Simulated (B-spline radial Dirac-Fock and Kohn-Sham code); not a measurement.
Core and valence levels of Cf⁶⁷⁺

System: the Cf⁶⁷⁺ ion, [Ar] 3d10 4s2 4p1; nuclear rms radius 5.8435 fm (A = 251).

Method: Dirac-Fock (average of configuration) total-energy differences with a finite nucleus, the Breit interaction including its frequency dependence, and self-energy and vacuum-polarisation corrections. Computed with a radial B-spline solver. No correlation. Energies are counted from the vacuum level.

All terms are in eV, carry their sign (relaxation lowers the binding energy) and add up to the binding energy; ⟨r⟩ is the mean radius of the orbital in the initial state.

```csv
subshell,−ε (Koopmans),relaxation,Breit,QED,binding energy,⟨r⟩ (bohr)
K,140392.1,-63.75,-598.69,-321.93,139407.8,0.012
L1,30556.4,-23.05,-78.40,-55.92,30399.1,0.051
L2,29670.2,-28.58,-128.82,-6.37,29506.5,0.041
L3,24374.2,-22.14,-65.68,-7.87,24278.5,0.052
M1,10940.4,-4.20,-18.04,-13.68,10904.5,0.131
M2,10546.5,-5.22,-29.12,-2.06,10510.1,0.123
M3,9240.1,-3.73,-14.50,-2.38,9219.5,0.141
M4,8660.0,-5.40,-13.30,0.75,8642.1,0.121
M5,8403.0,-4.76,-9.21,0.14,8389.1,0.126
N1,5362.1,-0.44,-6.32,-4.70,5350.6,0.260
"N2,3",4901.5,-0.39,-6.51,-0.81,4893.8,0.280
```

For the deepest level, K (1s), the Breit terms make up -0.429 % of the binding energy, QED -0.231 % and orbital relaxation -0.046 %.

Going to the tabulated ground configuration of the next ion removes an electron from N2,3 (4p), computed at 4893.8 eV. NIST lists 5190 ± 40 eV as the ionisation energy of this species (theoretical), +296.20 eV from the computed value. Where a p, d or f shell is open in either ion the computed value averages over both j values and all terms, while the table refers to the lowest levels; that difference holds spin-orbit splitting (largest in heavy or highly charged ions), term energies where several electrons share open shells, and correlation, and it can reach 10 % or more.
